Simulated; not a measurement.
C₈H₈CuN₂O₂⁻, that is Cu(cat)(dadH) with one electron more. Charge -1, multiplicity 3. Geometry r2SCAN-D4/def2-SVP, that of the neutral doublet; atoms count from 1.

```xyz
21

Cu   -1.257    0.209    0.058
O     0.055   -0.296   -1.301
C     1.233   -0.353   -0.779
C     2.406   -0.671   -1.515
C     3.627   -0.736   -0.868
C     3.734   -0.483    0.528
C     2.619   -0.161    1.283
C     1.346   -0.073    0.660
O     0.264    0.244    1.286
H     2.306   -0.867   -2.587
H     4.529   -0.990   -1.433
H     4.716   -0.541    1.007
H     2.685    0.041    2.356
N    -2.782   -0.188    1.248
C    -3.897    0.374    0.847
C    -3.870    0.911   -0.488
N    -2.674    1.092   -0.996
H    -2.776   -0.460    2.233
H    -4.798    0.442    1.472
H    -4.797    1.145   -1.030
H    -2.669    1.361   -1.981
```

Single mean-field runs in def2-TZVP are fitted with def2-universal-jkfit.

**Question.** Estimate the Mulliken populations from the PBE0/def2-TZVP orbitals of the program.

**Answer.** 
```
atom  charge (e)  spin (α − β)  d electrons
 Cu1        0.25          0.56         9.47
  O2       -0.50          0.13            –
  C3        0.29          0.01            –
  C4       -0.26          0.01            –
  C5       -0.13          0.02            –
  C6       -0.13          0.02            –
  C7       -0.26          0.01            –
  C8        0.29          0.01            –
  O9       -0.50          0.13            –
 H10        0.05          0.00            –
 H11        0.05          0.00            –
 H12        0.05          0.00            –
 H13        0.05          0.00            –
 N14       -0.33          0.39            –
 C15       -0.06          0.18            –
 C16       -0.06          0.18            –
 N17       -0.33          0.39            –
 H18        0.19         -0.01            –
 H19        0.07         -0.01            –
 H20        0.07         -0.01            –
 H21        0.19         -0.01            –
```
Mulliken values depend strongly on the basis.

**Question.** Where does the spin sit?

**Answer.** Summed by element: Cu 0.56, O 0.26, C 0.44, H -0.05, N 0.78, of 2 unpaired in all. Largest on single atoms: Cu1 0.56, N14 0.39, N17 0.39.

**Question.** And the Mayer bond orders between heavy atoms (over 0.3)?

**Answer.** Cu1–O2 0.65 (1.96 Å); Cu1–O9 0.65 (1.96 Å); Cu1–N14 0.60 (1.97 Å); Cu1–N17 0.60 (1.97 Å); O2–C3 1.24 (1.29 Å); C3–C4 1.39 (1.42 Å); C3–C8 1.09 (1.47 Å); C4–C5 1.41 (1.38 Å); C5–C6 1.38 (1.42 Å); C6–C7 1.41 (1.38 Å); C7–C8 1.39 (1.42 Å); C8–O9 1.24 (1.29 Å); N14–C15 1.59 (1.31 Å); C15–C16 1.36 (1.44 Å); C16–N17 1.59 (1.31 Å).
